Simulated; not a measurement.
`C[SiH2][SiH2]F` + `F/C=C/[SiH3]` → `C[SiH2]/C=C/[SiH3]` + `F[SiH2]F`  (redistribution)

Isolated molecules relaxed with PBE0-D4/def2-TZVP; ΔE leaves out vibrations. CBS: MP2 limit from def2 TZ/QZ plus the TZ coupled-cluster correction, frozen cores. This one scheme is used for every species. Double bonds are as drawn, so ΔE can hold a change between cis and trans. Functionals use def2-TZVPP. One conformer a species, not always the lowest.

CCSD(T)/CBS gives -2.38 eV.

(1) Another level gave -2.28 eV. Which?
A. CAM-B3LYP/def2-TZVPP
B. RPA@PBE/def2-TZVPP
C. CCSD(T)/def2-TZVPP
D. revPBE/def2-TZVPP

Largest T1 diagnostic among the species: 0.012.

Results:

(1) B. RPA@PBE/def2-TZVPP -2.28, CAM-B3LYP -2.23, revPBE -1.92, CCSD(T)/def2-TZVPP -2.34 eV.

Leaving LDA and LC-ωPBE aside and taking each functional with its dispersion term where it has one, the values, not all of them listed here, spread over 0.38 eV, from BHLYP-D4 to PBE-D4. From BLYP to BHLYP (50 % exact exchange), in def2-TZVPP and without D4, ΔE moves by −0.23 eV.

CCSD(T)/CBS has its own doubt, a few kJ/mol and more with outer-core shells, so smaller differences from it don't rank the levels.

Wall-clock times of runs on species here (5 to 15 atoms): PBE-D4/def2-TZVPP single point (4 runs), 0.55 to 2.8 s each; PBE0-D4/def2-TZVP vibrational analysis (4 runs), 4.1 s to 2.7 min each. They ran on 2 to 4 threads of various AMD EPYC, Arm Neoverse and Intel Xeon processors. The hosts were shared, and the program was a development build.
